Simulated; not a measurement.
**Relative stability**

The two ends of one reaction step of C$_{2}$H$_{9}$AlO$_{2}$, singlet (PBE0-D4/def2-TZVP).

A:

Al1  (0.235, -0.913, -0.651)
C2  (0.332, 1.924, 0.641)
C3  (-1.433, -1.246, 0.281)
O4  (1.770, -1.358, -0.063)
H5  (-0.008, 1.844, -0.393)
O6  (0.189, -0.255, -2.215)
H7  (0.698, 2.937, 0.808)
H8  (1.153, 1.228, 0.831)
H9  (-0.494, 1.719, 1.321)
H10  (-1.802, -2.255, 0.072)
H11  (-2.207, -0.546, -0.042)
H12  (-1.325, -1.160, 1.365)
H13  (1.909, -1.787, 0.779)
H14  (0.982, -0.135, -2.735)
(Å)

B:

Al1  (0.163, -0.171, 0.094)
C2  (0.344, 1.622, 0.875)
C3  (-1.415, -1.274, 0.458)
O4  (1.660, -1.005, -0.274)
H5  (0.318, 1.194, -2.081)
O6  (0.161, 0.266, -1.877)
H7  (1.239, 2.149, 0.527)
H8  (0.424, 1.565, 1.966)
H9  (-0.521, 2.262, 0.667)
H10  (-1.495, -2.127, -0.223)
H11  (-2.342, -0.698, 0.370)
H12  (-1.396, -1.679, 1.476)
H13  (1.862, -1.884, 0.037)
H14  (0.999, -0.217, -2.016)
(Å)

Computed with an electronic-structure code (basis: def2-TZVPP); correlated methods freeze the cores. B3LYP uses VWN-RPA correlation.

(1) Which structure is lower at CCSD(T), and by how much? (An estimate is asked for; the value comes from the calculation.)

No T1 diagnostic of these runs exceeds 0.011.

Answers

(1) Computed: A, by 0.770 eV (electronic energy, against the other). By their contacts, A is a complex of CH₅AlO₂ ([CH3][Al]([OH])[OH]) + CH₄ and B is C₂H₉AlO₂ ([CH3][Al]([CH3])([OH])[OH2]).

All methods give the same order:

```tsv
method	E(B) − E(A) (eV)
SPW92	0.523
PBE-D4	0.731
BLYP-D4	0.885
r2SCAN-D4	0.764
B97M-V	0.807
PBE0-D4	0.706
B3LYP-D4	0.850
r2SCAN0-D4	0.739
BHLYP-D4	0.835
CAM-B3LYP-D4	0.814
wB97X-V	0.771
wB97M-V	0.750
B2PLYP	0.848
PBE-QIDH	0.720
RPA on PBE	0.785
HF	0.964
MP2	0.793
CCSD	0.796
CCSD(T)	0.770
```

Labels in which every atom is bracketed show which atoms are joined, not bond orders.

For scale, one of the runs: CCSD(T)/def2-TZVPP, 292 basis functions, launched by `dft run in.yaml --threads 8 --pin off --events-out ev --progress --plain --max-ram 19148MiB`. The run took 3.1 min on 8 CPU threads of an Intel Xeon (shared host), with 9.5 GiB of host memory at its peak.
